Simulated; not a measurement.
All-electron atom: Co4+ in [Ar] 3d5.

All-electron calculation, scalar-relativistic Kohn-Sham, OLYP, spin-polarised, spherical densities, point nucleus; open shells are filled with parallel spins first. Program: a radial shooting solver on a logarithmic mesh with Libxc functionals.

Energy parts (Ry):
total: -2779.49243
kinetic: 2815.80942
electron-nucleus: -6555.36013
Hartree: 1077.15996
exchange-correlation: -117.10169

Orbitals (lengths in bohr, moments of r in powers of bohr; r(max) is where P^2 peaks; r(90%) holds 90 % of the orbital's charge):
orbital	occ.	eigenvalue (Ry)	r(max)	<r^2>	r(90%)	<r>
1s up	1	-562.5418	0.03679	0.004248	0.100	0.05620
1s down	1	-562.5422	0.03679	0.004248	0.100	0.05620
2s up	1	-70.87611	0.2132	0.07716	0.396	0.2557
2s down	1	-70.62300	0.2129	0.07665	0.395	0.2548
2p up	3	-61.36157	0.1722	0.06230	0.369	0.2252
2p down	3	-61.17492	0.1719	0.06179	0.367	0.2244
3s up	1	-12.17114	0.6638	0.6602	1.13	0.7579
3s down	1	-11.65563	0.6661	0.6695	1.14	0.7629
3p up	3	-9.42581	0.6705	0.7254	1.20	0.7875
3p down	3	-8.91364	0.6743	0.7440	1.22	0.7967
3d up	5	-5.05037	0.6352	0.9199	1.42	0.8634
3d down	0	-4.54798	0.6502	1.028	1.52	0.9066
4s up	0	-3.38320	1.844	4.620	2.92	2.028
4s down	0	-3.33740	1.892	4.703	2.93	2.052
4p up	0	-2.74669	2.073	5.759	3.27	2.263

The highest occupied level is 3d up at -68.714 eV. Summed over all electrons, <r^2> = 10.87 bohr^2, which gives a Langevin (diamagnetic) susceptibility term of -8.61 x 10^-6 cm^3/mol. For comparison, the ionisation energy in NIST's Atomic Spectra Database is 79.5 eV (semi-empirical). In exact Kohn-Sham theory the highest level is minus the ionisation energy, but local and semilocal functionals leave it too shallow, through self-interaction and a potential that decays too fast; potentials with the right tail come closer. The density falls to 0.001 e/bohr^3 at r = 2.46 bohr. Spin moment in Bohr magnetons: 5.

The calculation behind this took 0.13 s (wall time) on one thread of Arm Neoverse V2. The host was shared, so the time is rough.
